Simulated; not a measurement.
Reaction (ligand exchange at the Si–C bond): `CC[SiH2]C=S` + PH₃ → `CC[SiH2]P` + `C=S`

Isolated molecules relaxed with PBE0-D4/def2-TZVP; ΔE leaves out vibrations. CCSD(T)/CBS adds triple-zeta CCSD(T) − MP2 to the extrapolated MP2 energy (def2 sets, frozen cores). This one scheme is used for every species. One conformer a species, not always the lowest.

| level | ΔE (kJ/mol) |
| --- | --- |
| HF/def2-TZVPP | -16.7 |
| CCSD/CBS(def2) | -17.9 |

Task: What does CCSD(T)/CBS give? (Best estimate.)

Result: The calculation gave: -17.6 kJ/mol. The listed levels differ from it by 0.9, -0.3 kJ/mol.

Largest T1 diagnostic among the species: 0.016.

Leaving LDA and LC-ωPBE aside and taking each functional with its dispersion term where it has one, the values, not all of them listed here, spread over 8.2 kJ/mol, from PBE0-D4 to CAM-B3LYP-D4. LDA lies +6.0 kJ/mol from PBE without D4. At CCSD(T), def2-SVP lies +5.3 kJ/mol from the extrapolated value and def2-TZVPP +1.2 kJ/mol.

CCSD(T)/CBS has its own doubt, a few kJ/mol and more with outer-core shells, so smaller differences from it don't rank the levels.

Wall-clock times of runs on species here (4 to 13 atoms): PBE0-D4/def2-TZVPP single point (4 runs), 0.6 to 4.4 s each; PBE0-D4/def2-TZVP vibrational analysis (4 runs), 8.5 s to 4.1 min each. They ran on 2 to 4 threads of Arm Neoverse V1 (where recorded). Some hosts were shared, so the times are rough. The program was a development build.
